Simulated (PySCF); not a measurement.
# Finite-field polarisability of B⁻ (boron, charge -1)

[He] 2s2 2p2, high-spin 3P determinant. Calculation: PySCF 2.14, in aug-cc-pVTZ (5s4p3d2f, 46 functions); no relativity, point nucleus. Frozen: 1s2. Energy changes in a uniform field (μhartree):

```tsv
axis	F (au)	HF	MP2	CCSD	CCSD(T)
x	0.002	-103.724	-110.184	-111.821	-114.510
x	0.004	-414.944	-440.777	-447.282	-458.026
y	0.0012	-97.678	-94.105	-107.220	-109.484
y	0.0024	-395.535	-374.710	-430.717	-439.065
```

By symmetry the remaining axis equals y.

Q: Derive α along x at CCSD(T) from the two fields.

A: With ΔE = −αF²/2 − γF⁴/24, α = −(16 ΔE(F) − ΔE(2F))/(6F²) = 57.26 bohr³.

Q: And the mean polarisability at each level?

A: The components xx, yy, zz at CCSD(T) are 57.26, 151.9, 151.9, the third axis being equal by symmetry to one of the two computed. Means: HF 107.4, MP2 105.6, CCSD 117.8, CCSD(T) 120.4 bohr³.

The polarisability of an anion needs two sets of diffuse s and p functions; this basis lacks them, so these values show the method and not the converged property.
